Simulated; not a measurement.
## Ligand exchange: GaH2Cl + GeH3(SH) → GaH2(SH) + GeH3Cl

Species: GaH2Cl `[Cl][GaH2]`, singlet; GeH3(SH), singlet; GaH2(SH), singlet; GeH3Cl (chlorogermane) `[Cl][GeH3]`, singlet. The partners trade Cl for SH: Ga–Cl and Ge–SH bonds give way to Ga–SH and Ge–Cl.

Shapes, held fixed at every level: PBE0-D4/def2-TZVP. Programs: an electronic-structure code. The zero-point and thermal change to 298 K, harmonic and unscaled (PBE0-D4/def2-TZVP), is +0.6 kJ/mol.

```tsv
level	kind	ΔH(298 K) (kJ/mol)	less CCSD(T)/def2-TZVPP	core time (sum over the molecules)
HF/def2-TZVPP	Hartree–Fock	+2.7	+2.9	–
r2SCAN-D4/def2-TZVPP	meta-GGA	-1.0	-0.8	20 s
B3LYP-D4/def2-TZVPP	global hybrid	-0.5	-0.3	15 s
r2SCAN0-D4/def2-TZVPP	global hybrid	0.0	+0.2	21 s
wB97X-V/def2-TZVPP	range-separated hybrid	+0.4	+0.6	29 s
CCSD/def2-SVP	coupled cluster or CI	+2.3	+2.5	–
CCSD(T)/def2-TZVPP	coupled cluster or CI	-0.2	0.0	59 s
```

The highest level, CCSD(T)/def2-TZVPP, gives ΔH(298 K) = -0.2 kJ/mol; the levels span -1.0 to +2.7. That is about zero within the method's error. They disagree on the sign: 4 of 7 are positive. The column of differences is taken from that level and isn't an error. No measured value is set beside it here. Relativity is left out for Ga, Ge unless named. Correlated rows may include outer-core shells of Ga, Ge, which these sets cover unevenly. Core time is wall time times threads, on shared x86 and Arm servers, and rough.

Timing: 28 timed runs behind this (inputs of 4 to 6 atoms) took 0.35 to 33 s of wall time each (median 2.4 s), on 2 to 4 threads of Arm Neoverse V2 (where recorded). Of these: CCSD(T)/def2-SVP single point (4 runs), 0.35 to 1.1 s each; PBE0-D4/def2-TZVP vibrational analysis (4 runs), 6 to 33 s each. This isn't a like-for-like benchmark. Some hosts were shared, and the program was a development build.
